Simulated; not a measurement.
Born–Oppenheimer molecular dynamics of a periodic cell of 15 atoms, Th12H2N (surface Th(111), adsorbate NH2, incident energy 0.1 eV, 40° from the normal). It starts from an unrelaxed structure (largest force component 2.21 eV/Å).

The calculation used DFT PBEsol, scalar-relativistic, plane waves, PAW. Settings: cutoff 420 eV, k mesh 2x2x1, fermi-dirac smearing 0.15 eV, no spin polarisation.

```
ensemble            : NVE (velocity Verlet)
time step           : 0.75 fs
steps asked         : 370
starting velocities : zero, but for any typed in the input
atoms held          : 1 to 4
seed                : 867124
```

Frames 15 fs apart, positions in Å, forces in eV/Å.

Velocities at 22.5 fs (Å/ps):

```
Th 0.00 0.00 0.00
Th 0.00 0.00 0.00
Th 0.00 0.00 0.00
Th 0.00 0.00 0.00
Th -0.01 0.00 -0.02
Th 0.01 0.01 0.00
Th 0.00 0.00 0.01
Th 0.00 -0.01 -0.02
Th -0.03 -0.02 -0.23
Th 0.02 0.00 -0.31
Th 0.01 0.03 -0.23
Th 0.00 -0.01 -0.57
N 7.18 -0.16 -19.96
H -9.29 -0.44 -11.32
H 23.17 1.01 -10.68
```

```xyz
15
Lattice="7.1842 0.0000 0.0000 3.5921 6.2217 0.0000 0.0000 0.0000 18.8659" Properties=species:S:1:pos:R:3:forces:R:3 time_fs=22.5 energy_less_start_eV=-0.280 T=266
Th 1.796 1.037 1.000 0.00 0.00 0.56
Th 5.388 1.037 1.000 0.00 0.01 0.55
Th 3.592 4.148 1.000 0.00 0.00 0.55
Th 7.184 4.148 1.000 -0.01 0.00 0.55
Th 0.000 2.074 3.933 -0.01 0.00 -0.03
Th 3.592 2.074 3.933 0.00 0.01 -0.01
Th 1.796 5.185 3.933 0.00 0.00 0.00
Th 5.388 5.185 3.933 -0.01 0.00 -0.03
Th 0.000 0.000 6.863 -0.05 -0.03 -0.13
Th 3.592 0.000 6.862 0.02 0.00 -0.30
Th 1.796 3.111 6.863 0.02 0.04 -0.16
Th 5.388 3.111 6.859 0.00 -0.01 -0.61
N 9.215 5.147 10.504 0.01 -0.01 -0.89
H 8.383 5.104 11.114 0.21 0.02 -0.03
H 10.043 5.198 11.119 -0.21 -0.01 -0.03
15
Lattice="7.1842 0.0000 0.0000 3.5921 6.2217 0.0000 0.0000 0.0000 18.8659" Properties=species:S:1:pos:R:3:forces:R:3 time_fs=37.5 energy_less_start_eV=-0.709 T=568
Th 1.796 1.037 1.000 0.00 0.00 0.57
Th 5.388 1.037 1.000 0.00 0.01 0.55
Th 3.592 4.148 1.000 0.01 0.00 0.55
Th 7.184 4.148 1.000 -0.01 0.00 0.55
Th 0.000 2.074 3.932 0.00 0.00 -0.07
Th 3.592 2.074 3.933 0.00 0.00 -0.02
Th 1.796 5.185 3.933 0.01 0.00 -0.02
Th 5.388 5.185 3.932 -0.01 0.00 -0.06
Th -0.001 -0.001 6.859 -0.12 -0.08 0.18
Th 3.593 0.000 6.856 0.03 0.02 -0.23
Th 1.796 3.112 6.859 0.05 0.08 0.04
Th 5.388 3.111 6.848 0.01 -0.01 -0.62
N 9.324 5.144 10.146 0.04 -0.02 -1.14
H 8.510 5.118 10.772 -0.16 0.00 -0.14
H 10.124 5.197 10.789 0.16 0.01 -0.14
15
Lattice="7.1842 0.0000 0.0000 3.5921 6.2217 0.0000 0.0000 0.0000 18.8659" Properties=species:S:1:pos:R:3:forces:R:3 time_fs=52.5 energy_less_start_eV=-1.720 T=1279
Th 1.796 1.037 1.000 0.01 -0.01 0.57
Th 5.388 1.037 1.000 0.01 0.02 0.55
Th 3.592 4.148 1.000 0.01 0.00 0.55
Th 7.184 4.148 1.000 -0.02 0.00 0.55
Th 0.000 2.074 3.931 0.01 0.00 -0.13
Th 3.592 2.074 3.933 -0.02 -0.01 -0.02
Th 1.796 5.185 3.933 0.00 0.00 -0.05
Th 5.388 5.185 3.932 -0.01 0.02 -0.09
Th -0.003 -0.002 6.858 -0.32 -0.21 0.72
Th 3.593 0.000 6.848 0.07 0.04 -0.18
Th 1.797 3.113 6.856 0.14 0.20 0.36
Th 5.388 3.111 6.831 0.04 -0.01 -0.69
N 9.439 5.136 9.598 0.05 -0.01 -1.45
H 8.590 5.158 10.194 0.41 0.02 -0.33
H 10.256 5.192 10.236 -0.38 -0.06 -0.34
15
Lattice="7.1842 0.0000 0.0000 3.5921 6.2217 0.0000 0.0000 0.0000 18.8659" Properties=species:S:1:pos:R:3:forces:R:3 time_fs=67.5 energy_less_start_eV=-3.399 T=2459
Th 1.796 1.037 1.000 0.02 -0.01 0.60
Th 5.388 1.037 1.000 0.01 0.04 0.54
Th 3.592 4.148 1.000 0.01 0.00 0.55
Th 7.184 4.148 1.000 -0.04 -0.02 0.54
Th 0.000 2.074 3.929 0.04 0.00 -0.22
Th 3.592 2.074 3.932 -0.05 -0.06 -0.02
Th 1.796 5.185 3.933 -0.03 -0.02 -0.05
Th 5.388 5.185 3.930 0.03 0.06 -0.12
Th -0.008 -0.005 6.862 -0.24 -0.14 0.30
Th 3.595 0.001 6.838 -0.01 0.15 -0.45
Th 1.800 3.116 6.856 0.25 0.26 0.23
Th 5.389 3.110 6.807 0.16 -0.01 -0.83
N 9.563 5.126 8.773 -0.08 -0.10 -1.52
H 8.735 5.253 9.355 -0.30 0.04 0.24
H 10.349 5.084 9.428 0.22 -0.19 0.20
15
Lattice="7.1842 0.0000 0.0000 3.5921 6.2217 0.0000 0.0000 0.0000 18.8659" Properties=species:S:1:pos:R:3:forces:R:3 time_fs=82.5 energy_less_start_eV=-1.627 T=1214
Th 1.796 1.037 1.000 0.01 0.01 0.61
Th 5.388 1.037 1.000 0.02 0.06 0.49
Th 3.592 4.148 1.000 0.01 0.00 0.53
Th 7.184 4.148 1.000 -0.05 -0.06 0.47
Th 0.000 2.074 3.925 0.11 -0.06 -0.32
Th 3.591 2.074 3.932 -0.08 -0.09 -0.10
Th 1.796 5.184 3.932 -0.03 -0.03 -0.10
Th 5.388 5.186 3.927 0.06 0.12 -0.18
Th -0.010 -0.005 6.864 4.78 4.83 -4.69
Th 3.595 0.003 6.823 -0.41 0.28 -0.92
Th 1.803 3.120 6.856 -0.55 -1.75 -1.38
Th 5.391 3.110 6.776 0.22 0.00 -0.68
N 9.606 5.050 7.913 -3.95 -2.96 5.36
H 8.800 5.304 8.550 -0.40 -0.05 0.49
H 10.381 4.657 8.545 0.26 -0.30 0.42
15
Lattice="7.1842 0.0000 0.0000 3.5921 6.2217 0.0000 0.0000 0.0000 18.8659" Properties=species:S:1:pos:R:3:forces:R:3 time_fs=97.5 energy_less_start_eV=-2.895 T=2098
Th 1.796 1.037 1.000 -0.05 0.04 0.60
Th 5.388 1.037 1.000 0.07 0.06 0.51
Th 3.592 4.148 1.000 0.00 -0.01 0.52
Th 7.184 4.148 1.000 -0.01 -0.08 0.53
Th 0.002 2.074 3.917 0.17 -0.09 -0.45
Th 3.590 2.072 3.930 -0.15 -0.11 -0.33
Th 1.796 5.184 3.929 0.00 0.09 -0.46
Th 5.388 5.187 3.922 -0.01 0.16 -0.21
Th 0.018 0.026 6.836 0.61 0.10 -0.20
Th 3.593 0.008 6.800 0.03 -0.03 -0.83
Th 1.802 3.105 6.844 -0.43 -5.66 -2.43
Th 5.394 3.109 6.739 0.90 -0.46 -1.15
N 9.222 4.813 7.698 -1.37 6.20 3.34
H 8.622 5.098 8.520 0.50 -0.27 0.32
H 10.993 3.697 7.914 -0.23 0.07 0.24
15
Lattice="7.1842 0.0000 0.0000 3.5921 6.2217 0.0000 0.0000 0.0000 18.8659" Properties=species:S:1:pos:R:3:forces:R:3 time_fs=112.5 energy_less_start_eV=-3.859 T=2783
Th 1.796 1.037 1.000 -0.01 0.01 0.59
Th 5.388 1.037 1.000 -0.01 0.04 0.46
Th 3.592 4.148 1.000 0.02 -0.03 0.49
Th 7.184 4.148 1.000 -0.03 0.01 0.49
Th 0.004 2.072 3.905 0.10 -0.05 -0.35
Th 3.587 2.070 3.925 -0.10 -0.10 -0.53
Th 1.795 5.184 3.924 0.13 -0.03 -0.30
Th 5.389 5.191 3.916 -0.01 0.11 -0.32
Th 0.056 0.063 6.801 -0.78 -0.49 -0.13
Th 3.589 0.013 6.771 -0.16 0.28 0.23
Th 1.798 3.051 6.814 0.11 0.58 0.34
Th 5.408 3.106 6.688 -0.46 0.09 -0.24
N 8.639 5.161 7.966 1.32 -0.92 0.83
H 8.990 4.708 8.867 -0.37 0.65 -0.61
H 10.242 2.624 8.802 0.26 -0.15 -0.95
15
Lattice="7.1842 0.0000 0.0000 3.5921 6.2217 0.0000 0.0000 0.0000 18.8659" Properties=species:S:1:pos:R:3:forces:R:3 time_fs=127.5 energy_less_start_eV=-3.055 T=2218
Th 1.796 1.037 1.000 0.01 0.01 0.55
Th 5.388 1.037 1.000 -0.05 -0.02 0.48
Th 3.592 4.148 1.000 0.02 -0.03 0.47
Th 7.184 4.148 1.000 -0.01 0.05 0.48
Th 0.008 2.070 3.890 0.01 0.00 -0.29
Th 3.584 2.066 3.915 -0.06 0.06 -0.67
Th 1.795 5.184 3.915 0.19 -0.13 -0.42
Th 5.389 5.195 3.906 -0.10 0.04 -0.49
Th 0.088 0.097 6.767 -0.57 -0.11 0.50
Th 3.584 0.021 6.742 -0.29 0.25 0.51
Th 1.794 2.995 6.785 -0.25 0.99 0.54
Th 5.423 3.103 6.630 -0.13 0.10 -0.58
N 8.218 5.501 8.365 1.27 -0.87 -0.98
H 9.049 5.126 8.837 0.08 -0.09 0.94
H 8.821 1.407 8.587 -0.12 -0.26 -1.04
15
Lattice="7.1842 0.0000 0.0000 3.5921 6.2217 0.0000 0.0000 0.0000 18.8659" Properties=species:S:1:pos:R:3:forces:R:3 time_fs=142.5 energy_less_start_eV=-2.865 T=2085
Th 1.796 1.037 1.000 0.03 0.00 0.50
Th 5.388 1.037 1.000 -0.04 -0.02 0.45
Th 3.592 4.148 1.000 0.00 -0.02 0.44
Th 7.184 4.148 1.000 -0.01 0.04 0.45
Th 0.012 2.069 3.873 -0.07 0.07 -0.48
Th 3.579 2.064 3.899 0.03 0.07 -0.71
Th 1.798 5.184 3.903 0.21 -0.17 -0.37
Th 5.389 5.199 3.891 -0.04 -0.02 -0.54
Th 0.105 0.123 6.727 -0.62 -0.26 0.65
Th 3.578 0.030 6.719 0.86 -0.57 2.58
Th 1.788 2.948 6.761 -0.19 1.60 0.13
Th 5.437 3.100 6.567 -0.10 0.09 -0.36
N 8.044 5.691 8.657 0.27 0.37 -0.96
H 8.233 5.842 9.700 -0.22 -0.39 -1.47
H 9.148 1.371 8.260 -0.11 -0.78 -0.32
15
Lattice="7.1842 0.0000 0.0000 3.5921 6.2217 0.0000 0.0000 0.0000 18.8659" Properties=species:S:1:pos:R:3:forces:R:3 time_fs=157.5 energy_less_start_eV=-2.248 T=1649
Th 1.796 1.037 1.000 -0.01 0.00 0.42
Th 5.388 1.037 1.000 -0.02 0.05 0.42
Th 3.592 4.148 1.000 0.05 -0.03 0.41
Th 7.184 4.148 1.000 -0.03 0.02 0.38
Th 0.016 2.068 3.850 0.01 0.08 -0.66
Th 3.575 2.061 3.877 -0.03 0.01 -0.62
Th 1.802 5.181 3.888 0.17 -0.20 0.04
Th 5.388 5.204 3.871 0.08 0.03 -0.63
Th 0.108 0.139 6.683 -0.68 -0.41 0.08
Th 3.578 0.036 6.718 1.13 -0.13 2.10
Th 1.781 2.912 6.741 0.46 0.97 0.40
Th 5.449 3.098 6.502 -0.56 -0.01 0.55
N 7.908 5.885 8.699 -0.08 -0.50 -2.57
H 7.243 6.129 9.436 0.06 0.04 0.81
H 11.215 2.258 8.299 -0.52 0.09 -1.14
15
Lattice="7.1842 0.0000 0.0000 3.5921 6.2217 0.0000 0.0000 0.0000 18.8659" Properties=species:S:1:pos:R:3:forces:R:3 time_fs=172.5 energy_less_start_eV=-1.974 T=1458
Th 1.796 1.037 1.000 -0.02 -0.01 0.34
Th 5.388 1.037 1.000 0.00 0.04 0.34
Th 3.592 4.148 1.000 0.03 -0.02 0.34
Th 7.184 4.148 1.000 -0.02 0.01 0.32
Th 0.020 2.068 3.822 -0.01 0.09 -0.70
Th 3.570 2.059 3.849 0.04 -0.01 -0.53
Th 1.808 5.177 3.874 0.10 -0.15 0.06
Th 5.389 5.208 3.846 0.11 0.01 -0.59
Th 0.104 0.152 6.640 -0.65 -0.46 -0.02
Th 3.587 0.039 6.733 -0.64 0.57 -3.13
Th 1.777 2.884 6.725 0.40 0.98 0.28
Th 5.463 3.101 6.431 -0.78 0.02 0.75
N 7.723 6.038 8.521 0.91 -1.23 4.37
H 7.270 6.066 9.467 0.71 0.01 -0.47
H 10.825 2.370 8.442 -0.18 0.16 -1.37
15
Lattice="7.1842 0.0000 0.0000 3.5921 6.2217 0.0000 0.0000 0.0000 18.8659" Properties=species:S:1:pos:R:3:forces:R:3 time_fs=187.5 energy_less_start_eV=-2.306 T=1691
Th 1.796 1.037 1.000 0.01 -0.02 0.24
Th 5.388 1.037 1.000 -0.03 -0.06 0.25
Th 3.592 4.148 1.000 0.01 -0.01 0.24
Th 7.184 4.148 1.000 0.02 0.07 0.27
Th 0.023 2.070 3.788 -0.10 0.08 -0.68
Th 3.566 2.057 3.816 0.09 -0.01 -0.60
Th 1.815 5.172 3.859 0.04 -0.14 -0.15
Th 5.390 5.213 3.815 0.04 0.05 -0.51
Th 0.095 0.161 6.597 -0.34 -0.23 0.72
Th 3.593 0.046 6.730 0.23 -0.33 1.42
Th 1.775 2.866 6.710 0.05 1.47 -0.11
Th 5.478 3.107 6.358 -0.20 0.12 0.22
N 7.678 6.044 8.716 0.65 -0.26 -1.30
H 8.036 6.011 9.673 -0.14 0.01 0.26
H 8.789 1.712 8.499 -0.33 -0.74 -0.26
```

Of the whole run (278 fs, mean temperature of the second half 1693 K): The conserved energy stayed within 1.1 meV per atom of its start (net change -0.061 meV per atom), so the integration is sound. A run of 0.28 ps of so small a system gives no equilibrium averages. Limits of this set-up: coarse k mesh, slab without dipole correction, odd electron count without spin.

The run took 45 min on 2 threads of Intel(R) Xeon(R) Platinum 8488C (Sapphire Rapids) (shared host), peak memory 1.8 GiB.
